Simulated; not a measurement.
Species: the molybdenum ion Mo2+. Configuration: [Ar] 3d10 4s1.75 4p6 4d4.25 (fractional occupations, a model configuration).

All-electron calculation, Dirac Kohn-Sham, BLYP, spin-unpolarised, spherical densities, point nucleus; open shells fill j = l - 1/2 first. Program: a radial shooting solver on a logarithmic mesh with Libxc functionals.

Energy parts (hartree):
part                       energy
total                 -4048.36644
kinetic                4198.12724
electron-nucleus      -9752.98583
Hartree                1630.17521
exchange-correlation   -123.68306

Orbitals (lengths in bohr, moments of r in powers of bohr; r(90%) holds 90 % of the orbital's charge):
1s1/2: occ. 2; eigenvalue (hartree) -728.9839; <1/r> 43.55; r(90%) 0.0630; <r> 0.03516; small-component weight 2.35e-02
2s1/2: occ. 2; eigenvalue (hartree) -103.5512; <1/r> 9.913; r(90%) 0.237; <r> 0.1534; small-component weight 4.81e-03
2p1/2: occ. 2; eigenvalue (hartree) -95.33043; <1/r> 9.890; r(90%) 0.214; <r> 0.1307; small-component weight 4.82e-03
2p3/2: occ. 4; eigenvalue (hartree) -91.41183; <1/r> 9.417; r(90%) 0.220; <r> 0.1353; small-component weight 4.66e-03
3s1/2: occ. 2; eigenvalue (hartree) -18.20863; <1/r> 3.390; r(90%) 0.634; <r> 0.4288; small-component weight 1.28e-03
3p1/2: occ. 2; eigenvalue (hartree) -15.08111; <1/r> 3.289; r(90%) 0.641; <r> 0.4234; small-component weight 1.23e-03
3p3/2: occ. 4; eigenvalue (hartree) -14.43586; <1/r> 3.175; r(90%) 0.656; <r> 0.4340; small-component weight 1.19e-03
3d3/2: occ. 4; eigenvalue (hartree) -8.90371; <1/r> 2.987; r(90%) 0.661; <r> 0.4132; small-component weight 1.07e-03
3d5/2: occ. 6; eigenvalue (hartree) -8.78152; <1/r> 2.958; r(90%) 0.666; <r> 0.4167; small-component weight 1.06e-03
4s1/2: occ. 1.75; eigenvalue (hartree) -3.05442; <1/r> 1.243; r(90%) 1.60; <r> 1.101; small-component weight 2.93e-04
4p1/2: occ. 2; eigenvalue (hartree) -2.15996; <1/r> 1.123; r(90%) 1.78; <r> 1.204; small-component weight 2.47e-04
4p3/2: occ. 4; eigenvalue (hartree) -2.06608; <1/r> 1.090; r(90%) 1.83; <r> 1.234; small-component weight 2.37e-04
4d3/2: occ. 4; eigenvalue (hartree) -0.77737; <1/r> 0.7758; r(90%) 2.71; <r> 1.716; small-component weight 1.29e-04
4d5/2: occ. 0.25; eigenvalue (hartree) -0.76804; <1/r> 0.7681; r(90%) 2.74; <r> 1.732; small-component weight 1.26e-04

The highest occupied level is 4d5/2 at -20.900 eV. The density falls to 0.001 e/bohr^3 at r = 3.63 bohr.

Run time: the run behind this took 0.16 s (wall time) on one thread (processor not recorded).
